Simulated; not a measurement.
Reaction (ligand exchange at a B–C bond): `BC1(F)CC1` + `OCF` → `BOCF` + `FC1CC1`

Calculated with an electronic-structure code (gas phase, PBE0-D4/def2-TZVP geometries, no zero-point term in ΔE). CCSD(T)/CBS adds triple-zeta CCSD(T) − MP2 to the extrapolated MP2 energy (def2 sets, frozen cores). Functionals use def2-TZVPP. HSE06 is defined as in plane-wave codes. One conformer a species, not always the lowest.

```csv
level,ΔE (kJ/mol)
revPBE-D4,-95.7
r2SCAN-D4,-101.9
r2SCAN0-D4,-104.6
PBE-QIDH,-106.4
r2SCAN,-102.4
HSE06,-103.2
HF/def2-SVP,-125.9
HF/def2-QZVPP,-120.6
```

Task: What does CCSD(T)/CBS give? (Estimate.)

Result: Computed: -105.6 kJ/mol. The listed levels differ from it by 9.9, 3.7, 1.0, -0.8, 3.2, 2.4, -20.3, -15.0 kJ/mol.

Largest T1 diagnostic among the species: 0.013.

In def2-TZVPP, CCSD(T) changes the Hartree–Fock value by +11.1 kJ/mol (the triples alone add +1.7 kJ/mol) and MP2 changes it by +12.4 kJ/mol. Leaving LDA and LC-ωPBE aside and taking each functional with its dispersion term where it has one, the values, not all of them listed here, spread over 16.0 kJ/mol, from CAM-B3LYP-D4 to revPBE-D4.

CCSD(T)/CBS has its own doubt, a few kJ/mol and more with outer-core shells, so smaller differences from it don't rank the levels.

Wall times of runs on species here (6 to 11 atoms): revPBE-D4/def2-TZVPP single point (4 runs), 0.7 to 2.1 s each; PBE0-D4/def2-TZVP vibrational analysis (4 runs), 24 s to 1.8 min each. They ran on 2 to 4 threads of Arm Neoverse V1 or Arm Neoverse V2 (where recorded). Some hosts were shared, so the times are rough. The program was a development build.
